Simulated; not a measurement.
Problem. The table gives one normalised radial function P(r) = r R(r) (large component) of Bk88+ in [He] 2s2 2p5 (r in bohr). Calculated with a radial shooting solver on a logarithmic mesh with Libxc functionals: Dirac Kohn-Sham, BLYP, spin-unpolarised, spherical densities, finite nucleus; open shells fill j = l - 1/2 first; Fermi nuclear charge, rms radius 5.82 fm (estimated from 0.836 A^(1/3) + 0.57 fm).

| r | P |
|---|---|
| 0.0005693 | 0.0095 |
| 0.0006843 | 0.0133 |
| 0.0008225 | 0.0187 |
| 0.0009966 | 0.0265 |
| 0.001198 | 0.0370 |
| 0.00144 | 0.0516 |
| 0.001731 | 0.0719 |
| 0.002097 | 0.1011 |
| 0.002521 | 0.1398 |
| 0.00303 | 0.1925 |
| 0.003672 | 0.2673 |
| 0.004413 | 0.3640 |
| 0.005305 | 0.4922 |
| 0.006428 | 0.6682 |
| 0.007726 | 0.8863 |
| 0.009287 | 1.1613 |
| 0.01116 | 1.4992 |
| 0.01353 | 1.9203 |
| 0.01626 | 2.3820 |
| 0.01954 | 2.8800 |
| 0.02368 | 3.3979 |
| 0.02846 | 3.8341 |
| 0.03421 | 4.1389 |
| 0.04146 | 4.2355 |
| 0.04983 | 4.0564 |
| 0.0599 | 3.5978 |
| 0.072 | 2.9103 |
| 0.08724 | 2.0723 |
| 0.1049 | 1.3057 |
| 0.126 | 0.7004 |
| 0.1527 | 0.2974 |
| 0.1836 | 0.1033 |

Which n and l does it have? It may be an empty orbital.

Solution. n = 2, l = 1: the number of nodes gives n - l - 1 = 0, the rise at small r points to l (this Dirac orbital starts outside the nucleus as r^gamma with gamma = sqrt((l + 1)^2 - (Z/c)^2) = 1.87; the j = 3/2 orbital of l + 1 starts with the same power, but with a smaller coefficient, and then steepens), and the extent must fit the shell. The curve is that of 2p3/2; the two j differ most near the nucleus, where j = l - 1/2 has the larger amplitude, and in heavy atoms j = l - 1/2 is also the more compact. 2p3/2: eigenvalue -28680 eV, 0 radial nodes, <r> = 0.0514 bohr, 90 % of the charge inside 0.0833 bohr.

Run time: the run behind this needed 0.04 s of wall time on one thread (processor not recorded).
